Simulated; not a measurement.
Results of a calculation; reference values are marked as such.
All-electron atom: Kr+ in [Ar] 3d10 4s1 4p6 (not the ground configuration). Code: a radial shooting solver on a logarithmic mesh with Libxc functionals. Model: scalar-relativistic Kohn-Sham, exchange-only LDA, spin-unpolarised, spherical densities, point nucleus.

Unscreened Slater integrals over Kohn-Sham orbitals (cm^-1).

integral,value
"F0(4p,4p)",108950
"F2(4p,4p)",56584
"F0(4p,4s)",117770
"G1(4p,4s)",77839
"F0(4p,3d)",142760
"F2(4p,3d)",29523
"G1(4p,3d)",9775.7
"G3(4p,3d)",9067.9
"F0(4p,3p)",143070
"F2(4p,3p)",28575
"G0(4p,3p)",7066.2
"G2(4p,3p)",8219.8
"F0(4s,4s)",129360
"F0(4s,3d)",165500
"G2(4s,3d)",14061
"F0(4s,3p)",165960
"G1(4s,3p)",11573
"F0(3d,3d)",361980
"F2(3d,3d)",173840
"F4(3d,3d)",109470
"F0(3d,3p)",362010
"F2(3d,3p)",173820
"G1(3d,3p)",209110
"G3(3d,3p)",130080
"F0(3p,3p)",365850
"F2(3p,3p)",183390

Run time: the calculation behind this needed 0.09 s on one thread (processor not recorded).
